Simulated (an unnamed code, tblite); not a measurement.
Forces on C₉H₂₄Si₉, a nanocrystal cut from wurtzite SiC (hydrogen-capped) at its PBE-D4/def2-SVP geometry. Charge 0, multiplicity 1.

The xTB rows come from tblite. Correlated methods freeze 54 core orbitals. Single mean-field runs in def2-TZVP are fitted with def2-universal-jkfit.

GFN2-xTB (tblite), largest force 0.73 eV/Å:

```xyz
42
positions Å, forces eV/Å
Si   -2.708   -0.582   -2.497   -0.284   -0.281   -0.320
C    -2.795    1.273   -2.073   -0.445    0.302   -0.305
C    -1.297   -1.355   -1.487   -0.039   -0.553   -0.184
Si    0.359   -0.530   -1.926    0.087    0.061   -0.485
Si   -1.471    1.742   -0.800    0.100    0.548    0.236
C     0.252    1.330   -1.483    0.085    0.239   -0.490
C     1.775   -1.311   -0.927    0.116   -0.552   -0.154
Si    3.429   -0.494   -1.379    0.386   -0.270   -0.199
Si    1.610    1.787   -0.238   -0.191    0.544    0.182
C     3.311    1.360   -0.957    0.516    0.316   -0.128
Si   -1.628   -1.153    0.373   -0.461   -0.111    0.150
C    -1.705    0.716    0.781   -0.512    0.052    0.200
C    -0.225   -1.938    1.387    0.016   -0.583   -0.039
Si    1.423   -1.108    0.930    0.382   -0.098    0.303
Si   -0.397    1.158    2.084    0.000    0.603   -0.037
C     1.299    0.760    1.329    0.405    0.064    0.368
Si   -0.566   -1.747    3.245   -0.049   -0.407    0.306
C    -0.667    0.113    3.643   -0.112    0.120    0.596
H    -2.448   -0.777   -3.970   -0.121    0.065    0.509
H    -4.010   -1.264   -2.159    0.445    0.242   -0.148
H    -2.652    1.883   -2.990   -0.196   -0.391    0.589
H    -3.798    1.527   -1.669    0.627   -0.136   -0.356
H    -1.227   -2.442   -1.721   -0.081    0.656    0.108
H     0.630   -0.684   -3.403   -0.056    0.009    0.308
H    -1.559    3.215   -0.477   -0.005   -0.356   -0.101
H     0.412    1.927   -2.408   -0.091   -0.381    0.534
H     1.822   -2.398   -1.165    0.020    0.659    0.125
H     3.708   -0.686   -2.849   -0.067    0.065    0.520
H     4.548   -1.143   -0.603   -0.372    0.231   -0.295
H     1.538    3.259    0.087    0.050   -0.355   -0.090
H     3.487    1.972   -1.868   -0.017   -0.390    0.621
H     4.098    1.637   -0.224   -0.455   -0.150   -0.556
H    -2.942   -1.804    0.731    0.281    0.115   -0.081
H    -2.709    0.949    1.201    0.589   -0.168   -0.253
H    -0.162   -3.020    1.131   -0.046    0.637    0.203
H     2.544   -1.724    1.732   -0.237    0.107   -0.176
H    -0.480    2.627    2.422    0.014   -0.367   -0.050
H     2.082    1.018    2.076   -0.457   -0.183   -0.444
H    -1.859   -2.436    3.601    0.464    0.233   -0.097
H     0.542   -2.397    4.036   -0.408    0.219   -0.254
H    -1.659    0.358    4.079    0.688   -0.168   -0.192
H     0.096    0.385    4.402   -0.569   -0.187   -0.424
```

r2SCAN-D4/def2-TZVP (unnamed code), largest force 0.50 eV/Å:

```
Si 0.058 0.023 0.056
C -0.121 0.137 -0.068
C -0.010 -0.121 -0.042
Si -0.012 0.010 0.062
Si 0.022 -0.082 -0.004
C 0.016 0.084 -0.093
C 0.027 -0.121 -0.035
Si -0.075 0.021 0.032
Si -0.016 -0.082 -0.010
C 0.133 0.140 -0.021
Si 0.054 0.031 -0.014
C -0.108 0.045 0.049
C 0.003 -0.128 -0.006
Si -0.046 0.029 -0.032
Si 0.008 -0.075 -0.039
C 0.083 0.047 0.084
Si 0.012 0.048 -0.068
C -0.033 0.089 0.170
H -0.064 0.039 0.305
H 0.268 0.142 -0.080
H -0.084 -0.274 0.407
H 0.443 -0.111 -0.199
H -0.033 0.444 0.092
H -0.053 0.035 0.291
H 0.013 -0.297 -0.069
H -0.066 -0.240 0.380
H -0.014 0.445 0.095
H -0.048 0.038 0.308
H -0.227 0.136 -0.170
H 0.020 -0.297 -0.067
H -0.059 -0.275 0.411
H -0.340 -0.121 -0.343
H 0.258 0.132 -0.069
H 0.411 -0.090 -0.171
H -0.027 0.441 0.110
H -0.221 0.125 -0.157
H 0.016 -0.298 -0.063
H -0.321 -0.101 -0.305
H 0.274 0.141 -0.065
H -0.238 0.132 -0.158
H 0.451 -0.114 -0.178
H -0.354 -0.127 -0.326
```

B2PLYP/def2-TZVP (unnamed code), largest force 0.55 eV/Å:

```
Si -0.119 -0.111 -0.132
C -0.192 0.207 -0.111
C -0.010 -0.160 -0.052
Si 0.030 -0.070 -0.160
Si -0.049 0.161 0.001
C 0.023 0.114 -0.137
C 0.031 -0.159 -0.044
Si 0.161 -0.106 -0.082
Si 0.042 0.163 0.018
C 0.213 0.213 -0.036
Si -0.128 -0.119 0.023
C -0.156 0.058 0.069
C 0.005 -0.167 -0.013
Si 0.115 -0.116 0.068
Si -0.017 0.144 0.086
C 0.119 0.061 0.120
Si -0.021 -0.163 0.129
C -0.052 0.131 0.269
H -0.087 0.056 0.416
H 0.365 0.197 -0.109
H -0.090 -0.308 0.451
H 0.492 -0.127 -0.219
H -0.040 0.501 0.101
H -0.073 0.049 0.396
H 0.017 -0.403 -0.094
H -0.073 -0.271 0.423
H -0.012 0.502 0.106
H -0.065 0.055 0.420
H -0.309 0.188 -0.230
H 0.028 -0.403 -0.092
H -0.068 -0.308 0.454
H -0.378 -0.138 -0.379
H 0.351 0.181 -0.094
H 0.458 -0.104 -0.191
H -0.031 0.496 0.128
H -0.300 0.171 -0.213
H 0.021 -0.405 -0.085
H -0.358 -0.116 -0.341
H 0.372 0.194 -0.088
H -0.324 0.183 -0.214
H 0.499 -0.130 -0.200
H -0.391 -0.144 -0.364
```

Time and hardware: 3 timed runs behind this (inputs of 42 atoms), on 1 to 2 threads of AMD EPYC 7R13, plus one NVIDIA H100 GPU for 2 of the runs. Of these: r2SCAN-D4/def2-TZVP single point in the unnamed code, 19 s on one NVIDIA H100 GPU, with 2 threads. The hosts and some GPUs were shared with other jobs. The unnamed code was a development build.
